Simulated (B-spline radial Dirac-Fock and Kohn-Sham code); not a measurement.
# Es⁶⁺: non-radiative channels of the M2 vacancy

System: Es⁶⁺, 1s2 2s2 2p6 3s2 3p6 3d10 4s2 4p6 4d10 4f14 5s2 5p6 5d10 5f7 6s2 6p6.

Input of the calculation (task.json; shells as n, l, electrons):

```json
{"items": [{
  "Z": 99,
  "q": 6,
  "cfg": [[1, 0, 2], [2, 0, 2], [2, 1, 6], [3, 0, 2], [3, 1, 6], [3, 2, 10], [4, 0, 2], [4, 1, 6], [4, 2, 10], [4, 3, 14], [5, 0, 2], [5, 1, 6], [5, 2, 10], [5, 3, 7], [6, 0, 2], [6, 1, 6]],
  "A": 252,
  "rrms": 5.8505,
  "do": ["binding", "quiet", "decay"],
  "holes": ["K", "L1", "L2", "L3", "M1", "M2", "M3", "M4", "M5", "N1", "N2", "N3", "N4", "N5", "N6", "N7"]
}]}
```

Launch: `python xray_run.py task.json out`

These are calculated numbers from a radial finite-basis atomic code; the model is one-electron (LDA, Dirac) transition rates at Dirac-Fock energies. Kinetic energies are configuration averages from the vacuum level; the two-hole energies are estimated from single-hole states.

| transition | kinetic energy (eV) | width (meV) | share (%) |
| --- | --- | --- | --- |
| M2-M4N2 | 92.81 | 857 | 5.5 |
| M2-M3N5 | 173.3 | 329 | 2.1 |
| M2-M5N2 | 340.5 | 960 | 6.2 |
| M2-M4N3 | 452.2 | 454 | 2.9 |
| M2-M3N6 | 576.4 | 468 | 3.0 |
| M2-M3N7 | 595.0 | 362 | 2.3 |
| M2-M4N4 | 759.3 | 274 | 1.8 |
| M2-M4N5 | 821.9 | 522 | 3.3 |
| M2-M4N6 | 1228.9 | 2690 | 17.2 |
| M2-M4N7 | 1244.2 | 4270 | 27.3 |

Coster-Kronig rates are the weakest part of this model and often come out 1.5 to 2.5 times too large. The listed channels hold 72 % of the non-radiative rate. Summed by principal shells, of 15.6 eV in all: MMN 76.3 %, MMO 10.2 %, MNN 9.0 %, MNO 2.8 %, MMP 1.1 %, MNP 0.3 %.
